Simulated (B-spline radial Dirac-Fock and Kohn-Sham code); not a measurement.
ΔSCF core binding energies without Breit or QED terms, calculated with a radial finite-basis atomic code.

A sound run for atomic hassium, configuration [Rn] 5f14 6d6 7s2 (predicted ground configuration): The ground state converged in 11 iterations, with total energy -42837.59218 Ha, virial ratio 1.72912 and highest orbital energy -8.71 eV. ΔSCF binding energies: K (1s) 174355.0 eV, L3 (2p3/2) 25095.8 eV, M5 (3d5/2) 5598.0 eV.

A second run, with one unsound setting: The ground state converged in 15 iterations, with total energy -50696.62118 Ha, virial ratio 1.34858 and highest orbital energy -5.22 eV. ΔSCF binding energies: K (1s) 177913.5 eV, L3 (2p3/2) 26905.1 eV, M5 (3d5/2) 5282.6 eV.

```
iter   energy (Ha)        error
   1   -50533.15590315  1.95e+01
   2   -50452.53272061  3.31e+00
   3   -50680.48187469  8.90e-01
   4   -50695.08068191  3.77e-01
   5   -50689.04672366  2.99e-01
   6   -50694.48063403  2.69e-01
   7   -50696.24886503  9.38e-02
   8   -50696.59746105  2.25e-02
   9   -50696.61944253  7.89e-03
  15   -50696.62118130  1.66e-07
```

Question: Which fault fits the second run best?
A. box too small
B. speed of light below Z
C. damping too heavy
D. spline order too low

Answer: B. The input had c_factor = 0.5605: c_factor makes c so small that Zα exceeds 1, so any numbers that come out have no meaning.
